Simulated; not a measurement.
`C#C[SiH2]CCl` + `N#C[SiH2]Cl` → `C#C[SiH2]C#N` + `ClC[SiH2]Cl`  (redistribution)

Calculated with an electronic-structure code (gas phase, PBE0-D4/def2-TZVP geometries, no zero-point term in ΔE). CCSD(T)/CBS is the MP2 limit (def2-TZVPP, def2-QZVPP) plus CCSD(T) − MP2 in def2-TZVPP, frozen cores. DFT in def2-TZVPP. B3LYP here is the variant with VWN-RPA as its local correlation; programs differ in this. One conformer a species, not always the lowest.

`C#C[SiH2]CCl`:

```xyz
10

C    -2.077   -0.251    1.552
C    -1.228   -0.432    0.715
Si    0.065   -0.700   -0.538
C     1.343    0.677   -0.439
Cl    0.599    2.245   -0.846
H    -2.829   -0.089    2.289
H     0.743   -1.994   -0.265
H    -0.541   -0.719   -1.890
H     1.764    0.759    0.564
H     2.159    0.505   -1.142
```

`N#C[SiH2]Cl`:

Cartesian coordinates in Å:
```
N 2.280 0.057 -0.889
C 1.196 0.025 -0.501
Si -0.550 -0.032 0.092
Cl -0.552 0.271 2.103
H -1.086 -1.370 -0.220
H -1.289 1.050 -0.585
```

`C#C[SiH2]C#N`:

```xyz
8

C    -1.011   -1.618   -1.227
C    -0.593   -0.832   -0.414
Si    0.025    0.340    0.820
C     1.265    1.443    0.006
N     2.040    2.138   -0.486
H    -1.379   -2.312   -1.948
H    -1.064    1.201    1.327
H     0.717   -0.362    1.921
```

`ClC[SiH2]Cl`:

Z-matrix (Å, degrees):
```
C
Si 1 1.873
Cl 1 1.787 2 106.4
H 1 1.090 2 112.5 3 -118.2
H 1 1.090 2 112.5 3 118.2
Cl 2 2.058 1 108.5 3 -180.0
H 2 1.479 1 109.9 3 -61.5
H 2 1.479 1 109.9 3 61.5
```

```csv
level,ΔE (kJ/mol),difference from CCSD(T)/CBS
PBE-D4,-8.9,0.8
B3LYP-D4,-8.9,0.8
ωB97M-V,-9.3,0.4
r2SCAN,-9.8,-0.1
B3LYP,-10.3,-0.6
HF/def2-TZVPP,-11.2,-1.5
CCSD(T)/def2-TZVPP,-8.9,0.8
SCS-MP2/def2-QZVPP,-9.5,0.2
MP2/CBS(def2),-9.7,0.0
CCSD/CBS(def2),-9.9,-0.2
CCSD(T)/CBS,-9.7,0
```

Largest T1 diagnostic among the species: 0.014.

CCSD(T)/CBS has its own doubt, a few kJ/mol and more with outer-core shells, so smaller differences from it don't rank the levels.

Wall times of runs on species here (6 to 10 atoms): PBE-D4/def2-TZVPP single point (4 runs), 1.7 to 5.5 s each on 2 to 4 threads; B97M-V/def2-TZVPP single point (3 runs), 4.6 to 16 s each on 2 threads; MP2/def2-QZVPP single point (4 runs), 11 to 39 s each on 2 to 4 threads; PBE0-D4/def2-TZVP vibrational analysis (3 runs), 52 s to 4 min each on 2 threads. They ran on various AMD EPYC, Arm Neoverse and Intel Xeon processors (where recorded). Some hosts were shared with other jobs. The program was a development build.
